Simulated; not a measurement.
Consider the formal exchange of groups at a B–C bond: `CB[C@@H]1O[C@@H]1N` + `BOC` → `CBBOC` + `NC1CO1`.

Gas-phase electronic energies from the program, PBE0-D4/def2-TZVP geometries. CCSD(T)/CBS adds triple-zeta CCSD(T) − MP2 to the extrapolated MP2 energy (def2 sets, frozen cores). Functionals use def2-TZVPP. One conformer a species, not always the lowest. Close contacts that the SMILES don't draw, and that count in the energies: N···B 1.74 Å in `CB[C@@H]1O[C@@H]1N`.

(1) Is it downhill or uphill in electronic energy at CCSD(T)/CBS, and by how much? (Best estimate.)

(2) What do these levels give: ωB97X-V, ωB97M-V, CAM-B3LYP, HF/def2-TZVPP, CCSD(T)/def2-TZVPP, HF/def2-QZVPP? (An estimate is asked.)

Largest T1 diagnostic among the species: 0.014.

## Answers

(1) Computed: Uphill: ΔE = +47.7 kJ/mol.

(2) The calculation gave: ωB97X-V 43.0, ωB97M-V 49.3, CAM-B3LYP 34.3, HF/def2-TZVPP 8.9, CCSD(T)/def2-TZVPP 50.6, HF/def2-QZVPP 8.0 kJ/mol.

From BLYP to BHLYP (50 % exact exchange), in def2-TZVPP and without D4, ΔE moves by +5.1 kJ/mol. At CCSD(T), def2-SVP lies +14.0 kJ/mol from the extrapolated value and def2-TZVPP +2.9 kJ/mol. Leaving LDA and LC-ωPBE aside and taking each functional with its dispersion term where it has one, the values, not all of them listed here, spread over 20.5 kJ/mol, from BHLYP-D4 to PBE-QIDH. LDA lies +25.9 kJ/mol from PBE without D4.

Wall times of runs on species here (8 to 14 atoms): LC-wPBE/def2-TZVPP single point (4 runs), 0.95 to 3.4 s each; PBE0-D4/def2-TZVP vibrational analysis (4 runs), 28 s to 4.2 min each. They ran on 2 to 4 threads of Arm Neoverse V1 or Arm Neoverse V2 (where recorded). Some hosts were shared, so the times are rough. The program was a development build.
